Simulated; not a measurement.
Species: Np3+. Configuration: [Hg] 5f4 6p5 7p1 (not the ground configuration). Method: non-relativistic Kohn-Sham, TPSS, spin-polarised, spherical densities, point nucleus; open shells are filled with parallel spins first (spin-orbit coupling, left out, can overturn this in heavy ions); meta-GGA in the generalised Kohn-Sham scheme; relativity is left out, which matters for an element this heavy; computed with a radial shooting solver on a logarithmic mesh with Libxc functionals.

Local quantities along the radius. ELF = 1/(1 + alpha^2) is the electron localisation function; alpha = (tau - tau_W)/tau_unif compares the Pauli kinetic energy density with that of the uniform gas (summed over spins).

```
   r/bohr * ELF (the largest magnitude, 0.999, reaches the edge; | marks zero)
 0.001025 |                                                      *
   0.0014 |                                                      *
 0.001928 |                                                      *
 0.002655 |                                                      *
 0.003657 |                                                      *
 0.004996 |                                                      *
  0.00688 |                                                     *
 0.009474 |                                                    *
  0.01305 |                                            *
  0.01797 |                          *
  0.02455 |                 *
   0.0338 |                            *
  0.04655 |                                      *
  0.06411 |                             *
  0.08758 |                     *
   0.1206 |                                  *
   0.1661 |                             *
   0.2287 |                   *
    0.315 |                                      *
   0.4303 |                           *
   0.5926 |                  *
   0.8161 |                                      *
    1.124 |                    *
    1.535 |                          *
    2.114 |                               *
    2.912 |  *
     4.01 |                *
    5.522 |               *
    7.544 |*
```

On this mesh the ELF has minima near r = 0.025, 0.088, 0.19, 0.50, 1.3, 2.9 bohr, which separate the shells, and maxima near 0.047 (0.71), 0.14 (0.67), 0.31 (0.71), 0.82 (0.70), 1.8 (0.63), 4.7 (0.41).

Cost: the calculation behind this took 0.36 s on one thread (processor not recorded).
